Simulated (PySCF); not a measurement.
## Substituent effects on heavy-element NMR

GIAO PBE0/pcSseg-1 with x2c-TZVPall-2c (s decontracted) on the heavy atoms, X2C, PBE0-D3(BJ)/def2-SVP geometries, gas phase, PySCF. M is the heaviest atom of each compound, L the lightest kind of atom bonded to it; the spin change is spin–orbit less spin-free X2C; one conformer each, equivalent atoms averaged; a dash stands where the basis or a missing run makes a value unusable.

Known, with spin–orbit coupling:
```
  compound   M  σ(M), ppm  δ(M), ppm (reference)  L  σ(L), ppm  spin change at L, ppm  size of Vzz(M), au  ρ(M) less the first compound's, bohr⁻³
(F3Sn)2CH2  Sn       3765           -419 (SnMe4)  C      167.2                   -5.5                1.96                                       –
  (F3Sn)2S  Sn       3874           -529 (SnMe4)  F      288.8                   +5.7                1.31                                    -1.1
(H3Sn)2CH2  Sn       3718           -372 (SnMe4)  H      26.55                  -0.19                0.21                                    +5.8
```

Problem. Fill in the table for: (H3Sn)2NH; (H3Sn)2NMe; (H3Sn)2O; (H3Sn)2S; (H3Sn)2Se; [(F)3Sn]2O.

Solution. 
```json
{"compound": "(H3Sn)2NH", "M": "Sn", "σ(M), ppm": "3607", "δ(M), ppm (reference)": "-260 (SnMe4)", "L": "H", "σ(L), ppm": "24.97", "spin change at L, ppm": "-1.08", "size of Vzz(M), au": "1.34", "ρ(M) less the first compound's, bohr⁻³": "+4.9"}
{"compound": "(H3Sn)2NMe", "M": "Sn", "σ(M), ppm": "3602", "δ(M), ppm (reference)": "-255 (SnMe4)", "L": "H", "σ(L), ppm": "24.96", "spin change at L, ppm": "-1.18", "size of Vzz(M), au": "1.32", "ρ(M) less the first compound's, bohr⁻³": "+5.2"}
{"compound": "(H3Sn)2O", "M": "Sn", "σ(M), ppm": "3564", "δ(M), ppm (reference)": "-217 (SnMe4)", "L": "H", "σ(L), ppm": "24.15", "spin change at L, ppm": "-1.61", "size of Vzz(M), au": "2.29", "ρ(M) less the first compound's, bohr⁻³": "+4.8"}
{"compound": "(H3Sn)2S", "M": "Sn", "σ(M), ppm": "3641", "δ(M), ppm (reference)": "-294 (SnMe4)", "L": "H", "σ(L), ppm": "25.37", "spin change at L, ppm": "-0.73", "size of Vzz(M), au": "2.21", "ρ(M) less the first compound's, bohr⁻³": "+6.3"}
{"compound": "(H3Sn)2Se", "M": "Sn", "σ(M), ppm": "3728", "δ(M), ppm (reference)": "-382 (SnMe4)", "L": "H", "σ(L), ppm": "25.94", "spin change at L, ppm": "-0.18", "size of Vzz(M), au": "2.15", "ρ(M) less the first compound's, bohr⁻³": "+6.5"}
{"compound": "[(F)3Sn]2O", "M": "Sn", "σ(M), ppm": "3960", "δ(M), ppm (reference)": "-615 (SnMe4)", "L": "O", "σ(L), ppm": "269.3", "spin change at L, ppm": "+1.3", "size of Vzz(M), au": "0.61", "ρ(M) less the first compound's, bohr⁻³": "-4.6"}
```

Cost: 18 timed runs behind this (inputs of 9 to 13 atoms) took 50 s to 15 min of wall time each (median 4 min), on one thread of various AMD EPYC and Arm Neoverse processors. The hosts were shared with other jobs.
